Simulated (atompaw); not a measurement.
# samarium (Sm) PAW (atompaw): all-electron and pseudo phase curves

```
Element                 : Sm (Z = 62)
Generator               : atompaw 4.2.0.5
Type                    : PAW
Functional              : PBEsol
Relativity              : scalar-relativistic
Frozen core             : [Xe]
Valence charge          : 8
Reference configuration : 4f6 5d0 6s2 6p0
Partial waves           : 6s (bound): rc 2.95 bohr; 6s channel at 2.7 Ry: rc 3.00 bohr; 6p (bound, empty): rc 3.00 bohr; 6p channel at 3.65 Ry: rc 3.00 bohr; 5d (bound, empty): rc 3.00 bohr; 5d channel at 3.05 Ry: rc 0.75 bohr; 4f (bound): rc 0.95 bohr; 4f channel at 4.3 Ry: rc 0.95 bohr
Local potential         : bessel scheme, radius 2.80 bohr
Core correction         : smooth core density matched at 2.80 bohr
Augmentation charge     : gaussian compensation charge, radius 2.55 bohr; PAW radius 3.00 bohr; waves and projectors: custom rrkj vanderbiltortho
```

The phase is arctan(r·u′/u) with u = r·R(r), unwrapped; energies in Ry, scanned from -2 to 5 Ry. A pole is an energy at which the radial function vanishes at the test radius. The pseudo phase is shifted by a multiple of π to meet the all-electron one at the reference energy, and phase errors are pseudo minus all-electron; the curves can meet again beyond the range given. Levels narrower than the energy grid can be missing from the lists of poles.

```csv
channel,radius (bohr),reference energy (Ry),"poles, all-electron","poles, pseudo",unbroken range about the reference energy with phases within 0.05 rad,phase error 1 Ry above the reference energy (rad)
s,3.00,-0.26,2.48,"-0.98, 2.48",-1.0 to 4.4,-0.005
p,3.00,-0.09,"-1.54, 3.73","-1.33, 3.73",above -1.2,+0.027
d,3.00,-0.12,0.67,0.67,the whole range,+0.001
f,3.00,-0.18,"-0.14, 3.33","-0.14, 3.35",below 1.0,+0.029
```

Note: ghost states, extra bound levels that the all-electron valence spectrum of the same l lacks: p at -20.0 eV, s at -13.5 eV. A true bound ghost makes a file unfit for plane-wave use.

Phases in the p channel:

| E (Ry) | all-electron | pseudo |
| --- | --- | --- |
| -2.00 | 0.985 | 1.228 |
| -1.76 | -1.004 | 1.067 |
| -1.52 | -1.591 | -0.842 |
| -1.28 | -1.701 | -1.624 |
| -1.04 | -1.758 | -1.736 |
| -0.80 | -1.802 | -1.794 |
| -0.56 | -1.845 | -1.843 |
| -0.32 | -1.895 | -1.894 |
| -0.08 | -1.957 | -1.957 |
| 0.16 | -2.043 | -2.043 |
| 0.40 | -2.177 | -2.174 |
| 0.64 | -2.408 | -2.398 |
| 0.88 | -2.832 | -2.807 |
| 1.12 | -3.453 | -3.419 |
| 1.36 | -3.949 | -3.926 |
| 1.60 | -4.223 | -4.211 |
| 1.84 | -4.377 | -4.370 |
| 2.08 | -4.472 | -4.468 |
| 2.32 | -4.537 | -4.535 |
| 2.56 | -4.584 | -4.583 |
| 2.80 | -4.620 | -4.620 |
| 3.04 | -4.650 | -4.649 |
| 3.28 | -4.674 | -4.674 |
| 3.52 | -4.696 | -4.696 |
| 3.76 | -4.715 | -4.715 |
| 4.00 | -4.733 | -4.732 |
| 4.24 | -4.750 | -4.749 |
| 4.48 | -4.767 | -4.766 |
| 4.72 | -4.784 | -4.782 |
| 4.96 | -4.802 | -4.800 |

The atompaw run behind this took 11 s of wall time on one thread (processor not recorded).
